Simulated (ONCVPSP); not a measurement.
## Pseudopotentials across the periodic table

Generated with ld1.x 7.5 (TM, RRKJ, ultrasoft, PAW), atompaw 4.2 or ONCVPSP 4.0.1. The cutoff is in Ry: for ld1.x and atompaw files where the sum of valence levels is converged to 10 mRy in a Bessel basis, for ONCV files where the hardest occupied wave has 1 mHa per electron of residual kinetic energy. The error is the largest all-electron minus pseudo excitation energy over each file’s own four to seven test configurations (ionisations up to +4, promotions, holes and added fractions of an electron), all of which were solved. The labels leave out finer settings (local radius, basis sizes, second energies), which also bear on the numbers. Spin-polarised tests are not counted. The rows are a selection from randomly drawn settings: files with unsolved tests, undetermined cutoffs or missed reference levels are left out.

A true bound ghost makes a file unfit for plane-wave use even where its test errors are small: the radial tests pick states by their node count and pass the ghost by.

```csv
element,potential,cutoff (Ry),largest error (meV),bound ghosts
P,"ONCV, PBE, scalar-relativistic, rc 0.70/0.75/0.65 (spd), local smoothed, core correction no, reference 2s2 2p6 3s2 3p1, qcut 17.7/21/16.6, projectors 2/2/1",313,+2.9,none
As,"ONCV, PBE, scalar-relativistic, rc 1.55/1.55/1.65 (spd), local smoothed, core correction yes, reference 4s2 4p1, qcut 3.5/4.4/6.1, projectors 1/2/2",67,-235,"s, d"
Br,"ONCV, PBE, scalar-relativistic, rc 0.85/0.80/0.75/0.85 (spdf), local smoothed, core correction yes, reference 3s2 3p6 3d10 4s2 4p5, qcut 13.5/20.4/20.8/13.1, projectors 2/2/2/1",345,-3.1,none
Xe,"ONCV, PBEsol, scalar-relativistic, rc 1.10/1.20/1.25 (spd), local smoothed, core correction yes, reference 4s2 4p6 4d10 5s2 5p6, qcut 11.4/10.4/18, projectors 3/2/2",114,-17,none
Bi,"ONCV, PBEsol, scalar-relativistic, rc 1.90/2.25/1.95 (spd), local smoothed, core correction yes, reference 5d10 6s1.5 6p3.5, qcut 2.8/4.4/7.8, projectors 1/2/2",74,-90,"s, p"
Fr,"ONCV, PW91, fully relativistic, rc 3.00/2.05/3.25 (spd), local smoothed, core correction yes, reference 6s2 6p6 7s1, qcut 4.3/3.3/3.2, projectors 2/2/2",95,-137,none
```

**Question.** Fill in the row for Ir: ONCV, PBEsol, scalar-relativistic, rc 1.85/1.90/1.80 (spd), local smoothed, core correction yes, reference 5s2 5p6 5d7.5 6s1.5, qcut 6.6/5.8/8.7, projectors 2/2/2.

**Answer.** cutoff 38 Ry, largest error -12 meV, bound ghosts: none.

**Question.** Fill in the row for Te: ONCV, PBEsol, scalar-relativistic, rc 1.85/1.65/1.15 (spd), local smoothed, core correction yes, reference 4d10 5s2 5p3, qcut 3.8/4.5/13.6, projectors 2/2/1.

**Answer.** cutoff 135 Ry, largest error -13 meV, bound ghosts: s, p.

**Question.** Fill in the row for Cm: ONCV, LDA (Perdew-Wang 92), scalar-relativistic, rc 2.10/1.90/3.10/1.35 (spdf), local smoothed, core correction yes, reference 5f7 6s2 6p6 6d2 7s1, qcut 6.7/4.8/4.9/13.4, projectors 2/2/2/1.

**Answer.** cutoff 132 Ry, largest error -13 meV, bound ghosts: s.

Time and hardware: 9 timed runs behind this took 3.1 to 6.8 s of wall time each (median 4.2 s), on one thread (processor not recorded).
